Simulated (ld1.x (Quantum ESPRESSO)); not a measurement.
# Rb (Z = 37): ultrasoft pseudisation with LDA (PZ), fully relativistic reference atom.

The input file (ld1.x (Quantum ESPRESSO) 7.5):

```
&input
   title='Rb', zed=37., rel=2, dft='PZ', iswitch=3,
   config='[Kr] 4d0 5s0.5 5p0', rel_dist='average',
   nld=5, rlderiv=4.85, eminld=-5.0, emaxld=5.0, deld=0.02
 /
 &inputp
   pseudotype=3, tm=.true., lloc=-2, rcloc=2.30,
   nlcc=.true., rcore=2.90,
   which_augfun='PSQ', rmatch_augfun_nc=.true.,
   file_pseudopw='Rb.UPF', file_wfcaegen='ae.wfc', file_wfcncgen='nc.wfc', file_beta='beta', file_chi='chi', file_wfcusgen='us.wfc'
 /
6
4S  1  0   2.00   0.00  2.95  3.10  0.0
5S  2  0   0.50   0.00  2.95  3.10  0.0
4P  2  1   6.00   0.00  2.50  3.00  0.0
5P  3  1   0.00   0.00  2.50  3.00  0.0
4D  3  2   0.00   0.00  4.15  4.45  0.0
4D  3  2   0.00   0.85  4.15  4.45  0.0
 &test
   configts(1)='4s2 4p6 4d0 5s0.5 5p0'
 /
```

Command:

```bash
ld1.x < Rb.in > Rb.out
```

Resulting log (shortened: banner, matrices, multipoles, cross overlaps and the repeated all-electron block are left out):

```
Program LD1 v.7.5
     --------------------------- All-electron run ----------------------------

     Rb
     dirac relativistic calculation

     atomic number is 37.00
     dft =PZ   lsd =0 sic =0 latt =0  beta=0.20 tr2=1.0E-14
     Exchange-correlation= PZ
                           (   1   1   0   0   0   0   0)
     mesh =1219 r(mesh) = 100.89517 a.u. xmin = -7.00 dx = 0.01250
     1 Ry =  13.60569312 eV, c = 137.03599908

     n l j   nl                  e(Ry)          e(Ha)          e(eV)
     Spin orbit split results
     1 0 0.5 1S 1( 2.00)     -1102.9987      -551.4993    -15007.0615
     2 0 0.5 2S 1( 2.00)      -147.5230       -73.7615     -2007.1527
     2 1 0.5 2P 1( 2.00)      -133.9359       -66.9680     -1822.2908
     2 1 1.5 2P 1( 4.00)      -129.4768       -64.7384     -1761.6213
     3 0 0.5 3S 1( 2.00)       -22.0199       -11.0099      -299.5956
     3 1 0.5 3P 1( 2.00)       -17.1509        -8.5755      -233.3500
     3 1 1.5 3P 1( 4.00)       -16.4794        -8.2397      -224.2134
     4 0 0.5 4S 1( 2.00)        -2.5486        -1.2743       -34.6759
     4 1 0.5 4P 1( 2.00)        -1.4215        -0.7107       -19.3403
     4 1 1.5 4P 1( 4.00)        -1.3553        -0.6776       -18.4394
     3 2 1.5 3D 1( 4.00)        -7.9247        -3.9623      -107.8205
     3 2 2.5 3D 1( 6.00)        -7.8106        -3.9053      -106.2684
     4 2 1.5 4D 1( 0.00)        -0.1312        -0.0656        -1.7846
     4 2 2.5 4D 1( 0.00)        -0.1299        -0.0649        -1.7672
     5 0 0.5 5S 1( 0.50)        -0.3154        -0.1577        -4.2913
     5 1 0.5 5P 1( 0.00)        -0.1733        -0.0867        -2.3580
     5 1 1.5 5P 1( 0.00)        -0.1693        -0.0847        -2.3038
     Averaged results
     1 0     1S 1( 2.00)     -1102.9987      -551.4993    -15007.0615
     2 0     2S 1( 2.00)      -147.5230       -73.7615     -2007.1527
     2 1     2P 1( 6.00)      -130.9632       -65.4816     -1781.8444
     3 0     3S 1( 2.00)       -22.0199       -11.0099      -299.5956
     3 1     3P 1( 6.00)       -16.7032        -8.3516      -227.2589
     4 0     4S 1( 2.00)        -2.5486        -1.2743       -34.6759
     4 1     4P 1( 6.00)        -1.3773        -0.6887       -18.7397
     3 2     3D 1(10.00)        -7.8562        -3.9281      -106.8892
     4 2     4D 1( 0.00)        -0.1304        -0.0652        -1.7742
     5 0     5S 1( 0.50)        -0.3154        -0.1577        -4.2913
     5 1     5P 1( 0.00)        -0.1707        -0.0853        -2.3218

     final scf error:  4.1E-15 reached in  29 iterations

     Etot =   -5955.678105 Ry,   -2977.839052 Ha,  -81031.128635 eV

     Ekin =    6123.371343 Ry,    3061.685671 Ha,   83312.711364 eV
     Encl =  -14380.464717 Ry,   -7190.232359 Ha, -195656.189907 eV
     Eh   =    2495.689583 Ry,    1247.844791 Ha,   33955.586591 eV
     Exc  =    -194.274313 Ry,     -97.137156 Ha,   -2643.236684 eV

     normalization and overlap integrals

     s(1S/1S) =  1.000000  <r> =   0.0403  <r2> =    0.0022  r(max) =   0.0264
     s(2S/2S) =  1.000000  <r> =   0.1778  <r2> =    0.0373  r(max) =   0.1498
     s(2P/2P) =  1.000000  <r> =   0.1524  <r2> =    0.0285  r(max) =   0.1181
     s(2P/2P) =  1.000000  <r> =   0.1565  <r2> =    0.0299  r(max) =   0.1211
     s(3S/3S) =  1.000000  <r> =   0.5115  <r2> =    0.3008  r(max) =   0.4500
     s(3P/3P) =  1.000000  <r> =   0.5123  <r2> =    0.3071  r(max) =   0.4389
     s(3P/3P) =  1.000000  <r> =   0.5229  <r2> =    0.3197  r(max) =   0.4500
     s(4S/4S) =  1.000000  <r> =   1.4524  <r2> =    2.4096  r(max) =   1.2543
     s(4P/4P) =  1.000000  <r> =   1.6967  <r2> =    3.3460  r(max) =   1.4037
     s(4P/4P) =  1.000000  <r> =   1.7363  <r2> =    3.5054  r(max) =   1.4392
     s(3D/3D) =  1.000000  <r> =   0.5235  <r2> =    0.3361  r(max) =   0.3922
     s(3D/3D) =  1.000000  <r> =   0.5273  <r2> =    0.3409  r(max) =   0.3922
     s(4D/4D) =  1.000000  <r> =   4.8763  <r2> =   30.1599  r(max) =   3.2433
     s(4D/4D) =  1.000000  <r> =   4.9237  <r2> =   30.7056  r(max) =   3.2841
     s(5S/5S) =  1.000000  <r> =   4.6922  <r2> =   25.0793  r(max) =   3.9613
     s(5P/5P) =  1.000000  <r> =   6.2502  <r2> =   44.4953  r(max) =   5.3472
     s(5P/5P) =  1.000000  <r> =   6.3532  <r2> =   45.9402  r(max) =   5.4826

     ------------------------ End of All-electron run ------------------------

     --------------------- Generating US pseudopotential ---------------------

      Generating local potential from pseudized AE potential:
      Matching radius rcloc =   2.3000
      Enforcing V''(0)=0 (lloc=-2)

      Local pseudo, rcloc= 2.314 Estimated cut-off energy=     5.90 Ry

      Computing core charge for nlcc:

       r > 2.93 : true rho core
       r < 2.93 : rho core = a sin(br)/r    a=   0.00  b=   1.01

      Integrated core pseudo-charge :   0.00

     Fully relativistic calculation: |psi|^2

     Wfc 4S LC norm =  0.99984206 SC norm =  0.00015794 missing  0.00000000

     Wfc 5S LC norm =  0.99998350 SC norm =  0.00001571 missing  0.00000079

     Wfc 4P LC norm =  0.99988253 SC norm =  0.00011747 missing  0.00000000

     Wfc 4P LC norm =  0.99988734 SC norm =  0.00011266 missing  0.00000001

     Wfc 5P LC norm =  0.99999061 SC norm =  0.00000929 missing  0.00000010

     Wfc 5P LC norm =  0.99999084 SC norm =  0.00000767 missing  0.00000149

     Wfc 4D LC norm =  0.99998330 SC norm =  0.00001663 missing  0.00000008

     Wfc 4D LC norm =  0.99998370 SC norm =  0.00001466 missing  0.00000164
      Wfc-us  4S rcutus= 3.124  Estimated cut-off energy=     5.93 Ry
      Wfc-us  5S rcutus= 3.124  Estimated cut-off energy=    12.21 Ry
      Wfc-us  4P rcutus= 2.972  Estimated cut-off energy=     9.68 Ry
      Wfc-us  4P rcutus= 2.972  Estimated cut-off energy=     9.64 Ry
      Wfc-us  5P rcutus= 2.972  Estimated cut-off energy=    18.29 Ry
      Wfc-us  5P rcutus= 2.972  Estimated cut-off energy=    18.18 Ry
      Wfc-us  4D rcutus= 4.433  Estimated cut-off energy=     5.71 Ry
      Wfc-us  4D rcutus= 4.433  Estimated cut-off energy=     5.71 Ry
      Wfc-us  4D rcutus= 4.433  Estimated cut-off energy=     5.54 Ry
      Wfc-us  4D rcutus= 4.433  Estimated cut-off energy=     5.53 Ry

      Problem with multipole  7  2:  9  2 l3=  4      0.0000102
      Problem with multipole  7  2: 10  2 l3=  4      0.0000101
      Problem with multipole  8  2: 10  2 l3=  4      0.0000102
      Problem with multipole  9  2:  9  2 l3=  4     -0.0000152
      Problem with multipole  9  2: 10  2 l3=  4     -0.0000150
      Problem with multipole 10  2: 10  2 l3=  4     -0.0000151

     Q pseudized with Bessel functions
     Expected ecutrho=      50.1770 due to l1=  1   l2=  2

     ------------------- End of pseudopotential generation -------------------

     Computing logarithmic derivative in   4.86882
     Computing logarithmic derivative in   4.86882
     Computing the partial wave expansion
     R is outside the sphere for l=    0 j= 0.50
     R is outside the sphere for l=    0 j= 0.50
     R is outside the sphere for l=    1 j= 0.50
     R is outside the sphere for l=    1 j= 0.50
     R is outside the sphere for l=    1 j= 1.50
     R is outside the sphere for l=    1 j= 1.50
     R is outside the sphere for l=    2 j= 1.50
     R is outside the sphere for l=    2 j= 1.50
     R is outside the sphere for l=    2 j= 2.50
     R is outside the sphere for l=    2 j= 2.50

     ---------------------- Testing the pseudopotential ----------------------

     Rb
     dirac relativistic calculation

     atomic number is 37.00   valence charge is  9.00
     dft =PZ   lsd =0 sic =0 latt =0  beta=0.20 tr2=1.0E-14
     mesh =1219 r(mesh) = 100.89517 xmin = -7.00 dx = 0.01250

     n l  j  nl             e AE (Ry)       e PS (Ry)    De AE-PS (Ry)
     1 0 0.5 4S   1( 2.00)       -2.54863       -2.54863        0.00000
     2 1 0.5 4P   1( 2.00)       -1.42148       -1.42148        0.00000
     2 1 1.5 4P   1( 4.00)       -1.35527       -1.35527        0.00000
     3 2 1.5 4D   1( 0.00)       -0.13116       -0.13116       -0.00000
     3 2 2.5 4D   1( 0.00)       -0.12989       -0.12989        0.00000
     2 0 0.5 5S   1( 0.50)       -0.31541       -0.31541        0.00000
     3 1 0.5 5P   1( 0.00)       -0.17331       -0.17331       -0.00000
     3 1 1.5 5P   1( 0.00)       -0.16932       -0.16932       -0.00000

     eps = 1.1E-15  iter =  3

     Etot =   -5955.678105 Ry,   -2977.839052 Ha,  -81031.128635 eV
     Etotps =   -49.249966 Ry,     -24.624983 Ha,    -670.079926 eV

     Ekin =       8.210125 Ry,       4.105063 Ha,     111.704447 eV
     Encl =     -87.701478 Ry,     -43.850739 Ha,   -1193.239390 eV
     Ehrt =      37.916747 Ry,      18.958374 Ha,     515.883624 eV
     Ecxc =      -7.102643 Ry,      -3.551321 Ha,     -96.636381 eV
     (Ecc =      -0.000018 Ry,      -0.000009 Ha,      -0.000249 eV)
     Epseu=      -0.572718 Ry,      -0.286359 Ha,      -7.792227 eV

     ---------------------- End of pseudopotential test ----------------------
```

Generation and configuration tests took about 2.1 s on one core of a shared server CPU.

Transferability test of the new file with ld1.x, input:

```
&input
   title='Rb', zed=37., rel=2, dft='PZ', iswitch=2,
   config='[Kr] 4d0 5s0.5 5p0', rel_dist='average'
 /
 &test
   file_pseudo='Rb.UPF', nconf=8,
   configts(1)='4s2 4p6 4d0 5s0.5 5p0',
   configts(2)='4s2 4p6 4d0 5s1 5p0',
   configts(3)='4s2 4p6 4d0 5s0 5p0',
   configts(4)='4s2 4p6 4d0 5s0 5p1',
   configts(5)='4s2 4p5 4d0 5s1 5p0',
   configts(6)='4s2 4p6 4d0.5 5s0.5 5p0',
   configts(7)='4s1 4p6 4d0 5s1 5p0',
   configts(8)='4s2 4p6 4d1 5s0 5p0'
 /
```

```bash
ld1.x < Rb.test.in > Rb.test.out
```

Pseudopotential blocks of its output, shortened (energy terms left out; the distinct warnings before each block abridged to one line each):

```
     ---------------------- Testing the pseudopotential ----------------------

     n l  j  nl             e AE (Ry)       e PS (Ry)    De AE-PS (Ry)
     1 0 0.5 4S   1( 2.00)       -2.54863       -2.54863        0.00000
     2 1 0.5 4P   1( 2.00)       -1.42148       -1.42148        0.00000
     2 1 1.5 4P   1( 4.00)       -1.35527       -1.35527        0.00000
     3 2 1.5 4D   1( 0.00)       -0.13116       -0.13116       -0.00000
     3 2 2.5 4D   1( 0.00)       -0.12989       -0.12989        0.00000
     2 0 0.5 5S   1( 0.50)       -0.31541       -0.31541        0.00000
     3 1 0.5 5P   1( 0.00)       -0.17331       -0.17331       -0.00000
     3 1 1.5 5P   1( 0.00)       -0.16932       -0.16932       -0.00000

     eps = 1.1E-15  iter =  3

     Etot =   -5955.678105 Ry,   -2977.839052 Ha,  -81031.128635 eV
     Etotps =   -49.249966 Ry,     -24.624983 Ha,    -670.079926 eV

     ---------------------- End of pseudopotential test ----------------------

          Warning: n=1, l=0 expected 0 nodes, found 1
     ---------------------- Testing the pseudopotential ----------------------

     n l  j  nl             e AE (Ry)       e PS (Ry)    De AE-PS (Ry)
     1 0 0.5 4S   1( 2.00)       -2.34854       -2.34484       -0.00370
     2 1 0.5 4P   1( 2.00)       -1.22272       -1.22143       -0.00130
     2 1 1.5 4P   1( 4.00)       -1.15677       -1.15583       -0.00095
     3 2 1.5 4D   1( 0.00)       -0.00216       -0.00281        0.00065
     3 2 2.5 4D   1( 0.00)       -0.00177       -0.00230        0.00053
     2 0 0.5 5S   1( 1.00)       -0.17385       -0.17321       -0.00064
     3 1 0.5 5P   1( 0.00)       -0.05939       -0.06051        0.00112
     3 1 1.5 5P   1( 0.00)       -0.05687       -0.05791        0.00104

     eps = 7.0E-15  iter = 10

     Etot =   -5955.800040 Ry,   -2977.900020 Ha,  -81032.787644 eV
     Etotps =   -49.371641 Ry,     -24.685820 Ha,    -671.735390 eV
     dEtot_ae =      -0.121935 Ry
     dEtot_ps =      -0.121674 Ry,   Delta E=      -0.000261 Ry

     ---------------------- End of pseudopotential test ----------------------

          Warning: n=2, l=1 expected 0 nodes, found 1
     ---------------------- Testing the pseudopotential ----------------------

     n l  j  nl             e AE (Ry)       e PS (Ry)    De AE-PS (Ry)
     1 0 0.5 4S   1( 2.00)       -2.77614       -2.79129        0.01515  !
     2 1 0.5 4P   1( 2.00)       -1.64662       -1.65589        0.00927  !
     2 1 1.5 4P   1( 4.00)       -1.57993       -1.58835        0.00842  !
     3 2 1.5 4D   1( 0.00)       -0.27984       -0.28154        0.00170
     3 2 2.5 4D   1( 0.00)       -0.27741       -0.27907        0.00165
     2 0 0.5 5S   1( 0.00)       -0.44246       -0.45043        0.00797  !
     3 1 0.5 5P   1( 0.00)       -0.26146       -0.25867       -0.00279
     3 1 1.5 5P   1( 0.00)       -0.25534       -0.25298       -0.00236

     eps = 3.5E-15  iter = 22

     Etot =   -5955.485686 Ry,   -2977.742843 Ha,  -81028.510644 eV
     Etotps =   -49.056252 Ry,     -24.528126 Ha,    -667.444308 eV
     dEtot_ae =       0.192419 Ry
     dEtot_ps =       0.193714 Ry,   Delta E=      -0.001296 Ry

     ---------------------- End of pseudopotential test ----------------------

          ---------------------- Testing the pseudopotential ----------------------

     n l  j  nl             e AE (Ry)       e PS (Ry)    De AE-PS (Ry)
     1 0 0.5 4S   1( 2.00)       -2.45633       -2.62846        0.17213  !
     2 1 0.5 4P   1( 2.00)       -1.32838       -1.49279        0.16441  !
     2 1 1.5 4P   1( 4.00)       -1.26201       -1.42524        0.16323  !
     3 2 1.5 4D   1( 0.00)       -0.05067       -0.05020       -0.00047
     3 2 2.5 4D   1( 0.00)       -0.04987       -0.05004        0.00018
     2 0 0.5 5S   1( 0.00)       -0.22394       -0.29112        0.06718  !
     3 1 0.5 5P   1( 0.33)       -0.10256       -0.06045       -0.04211  !
     3 1 1.5 5P   1( 0.67)       -0.09982       -0.05947       -0.04035  !

     eps = 6.0E-15  iter = 38

     Etot =   -5955.680990 Ry,   -2977.840495 Ha,  -81031.167887 eV
     Etotps =   -49.157503 Ry,     -24.578752 Ha,    -668.821902 eV
     dEtot_ae =      -0.002885 Ry
     dEtot_ps =       0.092463 Ry,   Delta E=      -0.095348 Ry

     ---------------------- End of pseudopotential test ----------------------
```

The test run then stopped with an error in chargeps: “negative rho”.
